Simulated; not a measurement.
Reaction (ligand exchange at a Zn–O bond): `C#C[O][Zn][CH3]` + H₂Te → `[CH3][Zn][TeH]` + `C#CO`

Calculated with an electronic-structure code (gas phase, PBE0-D4/def2-TZVP geometries, no zero-point term in ΔE). CCSD(T)/CBS adds triple-zeta CCSD(T) − MP2 to the extrapolated MP2 energy (def2 sets, frozen cores). This one scheme is used for every species. Elements past krypton have def2 core potentials. For Te outer-core shells are correlated without core-valence functions, which leaves a few kJ/mol of doubt a bond. Scalar relativity is left out up to krypton. One conformer a species, not always the lowest.

```tsv
species	HF/def2-QZVPP energy (Eh)
`C#C[O][Zn][CH3]`	-1968.66167
H₂Te	-268.15561
`[CH3][Zn][TeH]`	-2085.09072
`C#CO`	-151.74137
```

Question: Work out ΔE.

Answer: ΔE = (-2085.09072) + (-151.74137) − (-1968.66167) − (-268.15561) = -0.01481 Eh = -38.9 kJ/mol. CCSD(T)/CBS gives -43.7 kJ/mol.

Largest T1 diagnostic among the species: 0.016.

From r2SCAN to r2SCAN0 (25 % exact exchange), in def2-TZVPP and without D4, ΔE moves by −6.7 kJ/mol. At CCSD(T), def2-SVP lies +14.9 kJ/mol from the extrapolated value and def2-TZVPP +11.1 kJ/mol. Leaving LDA and LC-ωPBE aside and taking each functional with its dispersion term where it has one, the values, not all of them listed here, spread over 20.3 kJ/mol, from HSE06-D4 to B97M-V.

Wall times of runs on species here (3 to 9 atoms): CCSD(T)/def2-SVP single point (2 runs), 0.25 to 0.3 s each on 2 to 4 threads; PBE0-D4/def2-TZVP vibrational analysis (4 runs), 1.5 to 68 s each on 2 to 4 threads, plus one NVIDIA H100 GPU for one of the runs. They ran on AMD EPYC 7R13 or Arm Neoverse V2 (where recorded). Some hosts and some GPUs were shared with other jobs. The program was a development build.
